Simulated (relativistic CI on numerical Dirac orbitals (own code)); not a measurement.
## Electric-dipole lines of Sg29+

Computed by Dirac-Coulomb-Breit CI, orbitals from a KLI potential per configuration, a model potential for QED, unscaled Slater integrals (own radial code, finite nucleus).

Configurations in the expansion (outside the closed core [Kr] 4d10): 4f¹⁴5s²5p⁶5d⁹, 4f¹⁴5s²5p⁶5d⁸5f, 4f¹⁴5s²5p⁵5d¹⁰, 4f¹⁴5s²5p⁶5d⁸6s, 4f¹⁴5s²5p⁶5d⁸5g, 4f¹⁴5s²5p⁵5d⁹5f, 4f¹⁴5s5p⁶5d¹⁰, 4f¹⁴5s²5p⁶5d⁸6p, 4f¹⁴5s²5p⁶5d⁷5f6s, 4f¹⁴5s²5p⁵5d⁹5g, 4f¹⁴5s²5p⁶5d⁷6s6p, 4f¹⁴5s5p⁶5d⁹5f, 4f¹⁴5s²5p⁶5d⁸6d, 4f¹⁴5s²5p⁵5d⁹6s, 4f¹⁴5s²5p⁶5d⁷5f5g, 4f¹⁴5s²5p⁶5d⁸7s, 4f¹⁴5s²5p⁶5d⁸6f, 4f¹⁴5s²5p⁶5d⁸7p, 4f¹³5s²5p⁶5d¹⁰, 4f¹⁴5p⁶5d¹⁰5f, 4f¹⁴5p⁶5d¹⁰6p, 4f¹⁴5s²5p⁶5d⁷6s², 4f¹⁴5s²5p⁶5d⁶5f6s², 4f¹⁴5s²5p⁶5d⁶5g6s², 4f¹⁴5s²5p⁵5d⁷5f6s², 4f¹⁴5p⁶5d¹⁰6s, 4f¹⁴5p⁵5d¹⁰5f6s. Double excitations out of closed p, d and f shells are left out; levels of such configurations are missing from the list, as are those of other unlisted configurations, and high levels can miss mixing partners.

```csv
λ vac (Å),Lower,Upper,A (s⁻¹),gf,Branching (%)
33.888,4f¹⁴5s²5p⁶5d⁹ ²D5/2 [1],4f¹⁴5s²5p⁵5d⁹6s ²F°7/2 [195],1.10e+12,1.52e+00,98.9
38.668,4f¹⁴5s²5p⁶5d⁹ ²D3/2 [2],4f¹⁴5s²5p⁵5d¹⁰ ²P°1/2 [144],9.52e+12,4.27e+00,99.9
41.076,4f¹⁴5s²5p⁶5d⁹ ²D3/2 [2],4f¹⁴5s²5p⁶5d⁸6p ²F°5/2 [135],1.29e+12,1.96e+00,83.5
41.220,4f¹⁴5s²5p⁶5d⁹ ²D5/2 [1],4f¹⁴5s²5p⁶5d⁸6p ²D°5/2 [121],9.82e+11,1.50e+00,82.7
41.406,4f¹⁴5s²5p⁶5d⁹ ²D5/2 [1],4f¹⁴5s²5p⁶5d⁸6p ²D°5/2 [120],1.04e+12,1.60e+00,83.4
46.260,4f¹⁴5s²5p⁶5d⁹ ²D5/2 [1],4f¹⁴5s²5p⁶5d⁸6p ²F°7/2 [113],2.04e+12,5.24e+00,99.1
46.296,4f¹⁴5s²5p⁶5d⁹ ²D5/2 [1],4f¹⁴5s²5p⁶5d⁸6p ²P°3/2 [112],1.93e+12,2.48e+00,98.6
46.566,4f¹⁴5s²5p⁶5d⁹ ²D3/2 [2],4f¹⁴5s²5p⁶5d⁸6p ²D°3/2 [115],2.93e+12,3.81e+00,99.3
46.614,4f¹⁴5s²5p⁶5d⁹ ²D5/2 [1],4f¹⁴5s²5p⁶5d⁸6p ²D°5/2 [110],1.60e+12,3.14e+00,98.3
52.871,4f¹⁴5s²5p⁶5d⁹ ²D5/2 [1],4f¹⁴5s²5p⁶5d⁸5f ²P°3/2 [92],8.13e+12,1.36e+01,100.0
52.934,4f¹⁴5s²5p⁶5d⁹ ²D5/2 [1],4f¹⁴5s²5p⁶5d⁸5f ²F°7/2 [91],7.96e+12,2.68e+01,100.0
53.000,4f¹⁴5s²5p⁶5d⁹ ²D3/2 [2],4f¹⁴5s²5p⁶5d⁸5f ²F°5/2 [105],8.74e+12,2.21e+01,99.9
53.345,4f¹⁴5s²5p⁶5d⁹ ²D5/2 [1],4f¹⁴5s²5p⁶5d⁸5f ²D°5/2 [87],4.97e+12,1.27e+01,100.0
53.484,4f¹⁴5s²5p⁶5d⁹ ²D5/2 [1],4f¹⁴5s²5p⁶5d⁸5f ²D°5/2 [86],2.48e+12,6.38e+00,99.8
54.126,4f¹⁴5s²5p⁶5d⁹ ²D3/2 [2],4f¹⁴5s²5p⁶5d⁸5f ²D°3/2 [104],6.82e+12,1.20e+01,100.0
58.439,4f¹⁴5s²5p⁶5d⁹ ²D3/2 [2],4f¹⁴5s²5p⁶5d⁸5f ²P°1/2 [96],3.18e+12,3.25e+00,100.0
60.992,4f¹⁴5s²5p⁶5d⁸5f ⁴D°5/2 [4],4f¹⁴5s²5p⁶5d⁸5g ⁴F3/2 [247],1.00e+12,2.24e+00,39.0
61.372,4f¹⁴5s²5p⁶5d⁸5f ⁴F°7/2 [5],4f¹⁴5s²5p⁵5d⁹5f ⁴D5/2 [246],8.40e+11,2.84e+00,29.1
61.718,4f¹⁴5s²5p⁶5d⁸5f ⁴D°5/2 [4],4f¹⁴5s²5p⁶5d⁸5g ²G7/2 [233],6.97e+11,3.18e+00,29.2
62.022,4f¹⁴5s²5p⁶5d⁸5f ⁴F°7/2 [5],4f¹⁴5s²5p⁶5d⁸5g ⁴G9/2 [235],4.24e+11,2.44e+00,17.6
62.087,4f¹⁴5s²5p⁶5d⁸5f ⁴F°7/2 [5],4f¹⁴5s²5p⁶5d⁸5g ²G7/2 [233],5.13e+11,2.37e+00,21.5
62.762,4f¹⁴5s²5p⁶5d⁸5f ⁴G°9/2 [8],4f¹⁴5s²5p⁶5d⁸5g ⁴G9/2 [235],6.22e+11,3.67e+00,25.9
63.098,4f¹⁴5s²5p⁶5d⁸5f ⁴H°11/2 [10],4f¹⁴5s²5p⁶5d⁸5g ⁴G9/2 [235],7.66e+11,4.57e+00,31.8
63.418,4f¹⁴5s²5p⁶5d⁸5f ²I°13/2 [7],4f¹⁴5s²5p⁶5d⁸5g ²I11/2 [215],5.60e+11,4.05e+00,29.3
63.495,4f¹⁴5s²5p⁶5d⁸5f ⁴G°9/2 [8],4f¹⁴5s²5p⁶5d⁸5g ²I11/2 [215],4.18e+11,3.03e+00,21.9
63.552,4f¹⁴5s²5p⁶5d⁸5f ⁴H°13/2 [18],4f¹⁴5s²5p⁵5d⁹5f ⁴G11/2 [255],8.67e+11,6.30e+00,36.2
64.134,4f¹⁴5s²5p⁶5d⁸5f ⁴I°15/2 [13],4f¹⁴5s²5p⁵5d⁹5f ⁴H13/2 [234],1.09e+12,9.39e+00,48.8
64.227,4f¹⁴5s²5p⁶5d⁸5f ²G°7/2 [11],4f¹⁴5s²5p⁶5d⁸5g ²H9/2 [217],5.79e+11,3.58e+00,32.4
64.407,4f¹⁴5s²5p⁶5d⁸5f ²I°13/2 [7],4f¹⁴5s²5p⁶5d⁸6d ²H11/2 [197],4.09e+11,3.05e+00,37.4
64.627,4f¹⁴5s²5p⁶5d⁸5f ²I°13/2 [7],4f¹⁴5s²5p⁶5d⁸5g ²I13/2 [193],3.23e+11,2.83e+00,25.6
64.876,4f¹⁴5s²5p⁶5d⁸5f ²H°9/2 [14],4f¹⁴5s²5p⁶5d⁸5g ²I11/2 [215],5.24e+11,3.97e+00,27.4
65.063,4f¹⁴5s²5p⁶5d⁸5f ⁴H°11/2 [10],4f¹⁴5s²5p⁶5d⁸5g ²I13/2 [193],6.35e+11,5.65e+00,50.4
65.286,4f¹⁴5s²5p⁶5d⁸5f ²H°11/2 [20],4f¹⁴5s²5p⁵5d⁹5f ⁴H13/2 [234],6.60e+11,5.90e+00,29.6
65.557,4f¹⁴5s²5p⁶5d⁸5f ⁴G°11/2 [23],4f¹⁴5s²5p⁵5d⁹5f ⁴G11/2 [255],7.24e+11,5.59e+00,30.2
65.668,4f¹⁴5s²5p⁶5d⁸5f ⁴I°11/2 [38],4f¹⁴5s²5p⁶5d⁸5g ⁴K13/2 [337],1.00e+12,9.05e+00,92.0
65.692,4f¹⁴5s²5p⁶5d⁸5f ²K°13/2 [41],4f¹⁴5s²5p⁶5d⁸5g ²L15/2 [345],9.15e+11,9.47e+00,86.0
65.702,4f¹⁴5s²5p⁶5d⁸5f ²I°13/2 [7],4f¹⁴5s²5p⁶5d⁸5g ²K15/2 [182],9.73e+11,1.01e+01,91.7
66.240,4f¹⁴5s²5p⁶5d⁸5f ⁴I°15/2 [13],4f¹⁴5s²5p⁶5d⁸5g ⁴I15/2 [192],3.74e+11,3.94e+00,29.0
66.736,4f¹⁴5s²5p⁶5d⁸5f ⁴H°13/2 [18],4f¹⁴5s²5p⁶5d⁸5g ⁴I15/2 [192],8.70e+11,9.30e+00,67.4
67.091,4f¹⁴5s²5p⁶5d⁸5f ²I°13/2 [7],4f¹⁴5s²5p⁵5d⁹5f ⁴G11/2 [170],5.66e+11,4.58e+00,77.1
67.274,4f¹⁴5s²5p⁶5d⁸5f ⁴G°11/2 [23],4f¹⁴5s²5p⁶5d⁸5g ⁴H13/2 [223],8.25e+11,7.84e+00,62.6
67.531,4f¹⁴5s²5p⁶5d⁸5f ⁴I°15/2 [13],4f¹⁴5s²5p⁶5d⁸5g ⁴K17/2 [178],9.96e+11,1.23e+01,100.0
67.688,4f¹⁴5s²5p⁶5d⁸5f ²K°15/2 [57],4f¹⁴5s²5p⁶5d⁸5g ²L17/2 [346],9.93e+11,1.23e+01,100.0
67.688,4f¹⁴5s²5p⁶5d⁸5f ⁴I°15/2 [13],4f¹⁴5s²5p⁵5d⁹5f ⁴H13/2 [175],5.06e+11,4.87e+00,56.6
67.951,4f¹⁴5s²5p⁶5d⁸5f ⁴H°11/2 [10],4f¹⁴5s²5p⁵5d⁹5f ⁴F9/2 [167],4.95e+11,3.42e+00,54.2
```

Terms are leading LS components. Brackets give the number of a level in order of energy, since labels repeat. The list gives strong lines, with weight on those to low levels, without lines whose two gauges differ by over a factor of 2.5, among the lowest 400 of 6144 levels, so that lines to higher ones, which can be the strongest, are missing. Levels whose partners in the same complex of configurations lie outside the list can be far off, and so can their lines. Rates are taken at the computed energies, electric ones in the length gauge.

At this charge energies of transitions that change n are usually good to better than 1 %, and those within a shell (Δn = 0) to a few per cent.

LS names give the leading component of a level, which can be under half, so a name can repeat, a term be missing and a line seem to break the LS rules.

Cost: the run behind this needed 11 s of wall time on one thread of Arm Neoverse V2. The host was shared with other jobs.
